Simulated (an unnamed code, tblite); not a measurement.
Cost and result up the ladder for FeCpI(PF3)2 (C5H5F6FeIP2) (20 atoms). Charge 0, multiplicity 1. Geometry: PBE0-D4/def2-SVP.

```csv
atom,x (Å),y (Å),z (Å)
Fe1,0.085,-0.094,-0.285
C2,-1.629,1.062,-0.493
C3,-1.172,1.056,0.867
C4,-1.179,-0.283,1.326
C5,-1.641,-1.118,0.255
C6,-1.922,-0.278,-0.850
H7,-1.736,1.935,-1.135
H8,-0.871,1.925,1.451
H9,-0.883,-0.614,2.321
H10,-1.760,-2.200,0.284
H11,-2.242,-0.614,-1.834
I12,0.774,-0.888,-2.660
P13,1.405,-1.500,0.475
F14,1.076,-3.038,0.288
F15,1.594,-1.553,2.056
F16,2.934,-1.536,0.088
P17,1.435,1.464,-0.502
F18,2.963,1.234,-0.819
F19,1.632,2.446,0.738
F20,1.137,2.593,-1.571
```

The unnamed code on 6 threads of Intel Xeon on a shared host; xTB runs through tblite. Times are rough, summed over both states, and most runs start from the orbitals of an earlier one. No level here is sound enough to serve as a yardstick. The other state is a triplet at its own geometry.

In the def2 sets I takes a core potential; there is no spin–orbit coupling. The xTB rows come from tblite.

Run but left out: HF/def2-SVP, MP2/def2-SVP (singlet: restricted singlet, unstable towards broken spin symmetry).

xTB has no spin-polarisation term.

| level | functions | wall time | triplet − singlet (eV) | remarks |
| --- | --- | --- | --- | --- |
| GFN2-xTB | 85 | – | 1.36 | – |
| GFN1-xTB | 90 | – | 1.10 | – |
| PBE-D4/def2-SVP | 272 | 14 s | 1.31 | restricted SCF unstable in HF (singlet) |
| PBE0-D4/def2-SVP | 272 | 30 s | 0.77 | restricted SCF unstable in HF (singlet) |
